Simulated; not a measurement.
Dynamic dipole polarisability and lines of the neodymium ion Nd13+, [Kr] 4d10 5s1. All-electron calculation, scalar-relativistic Kohn-Sham, LB94 model potential, spin-polarised, spherical densities, finite nucleus; open shells are filled with parallel spins first (spin-orbit coupling, left out, can overturn this in heavy ions); Fermi nuclear charge, rms radius of each element as measured or else 0.836 A^(1/3) + 0.57 fm. Program: a radial shooting solver on a logarithmic mesh with Libxc functionals. Time-dependent linear response with the Hartree and adiabatic LDA kernel, continuum included through the Sternheimer equations, no spin-orbit coupling, so fine structure and intercombination lines are absent. Lines are the poles of the dipole polarisability below minus the highest occupied eigenvalue, found on a grid refined at the orbital gaps; the lowest seven at most are given, and weak or close lines can be missed. The first line takes the name of the lowest orbital gap if no other gap lies below it; otherwise a line is named after a gap within 0.6 % of it, if that gap stands alone.

photon energy (eV)  alpha (bohr^3)
0                           0.9981
4.102                        1.012
28.712                       33.21
53.322                      0.1145
77.932                      0.3375
102.54                      0.5768
127.15                      0.9442
151.76                       20.46
176.37                     -0.8112
200.98                     -0.3324
225.59                     0.03627

Lines (eV, oscillator strength): 29.002 (42.75 nm, 5s-5p), f = 0.743; 117.20 (10.58 nm, unassigned), f = 0.212; 119.34 (10.39 nm, unassigned), f = 0.00165; 145.79 (8.504 nm, unassigned), f = 1.21; 152.66 (8.122 nm, unassigned), f = 7.70; 227.04 (5.461 nm, unassigned), f = 0.149; 235.24 (5.271 nm, unassigned), f = 0.479. Higher lines, where found, are left out when the end of the mesh affects them. Those listed give 96 % of the static polarisability (sum of f/w^2). Orbital energy gaps for comparison: 5s-5p 27.714 eV; 5s-6p 117.98 eV; 4d-4f down 122.44 eV; 4d-4f 122.70 eV; 4d-5p down 143.04 eV.

Run time: the calculation behind this took 11 s of wall time on one thread (processor not recorded).
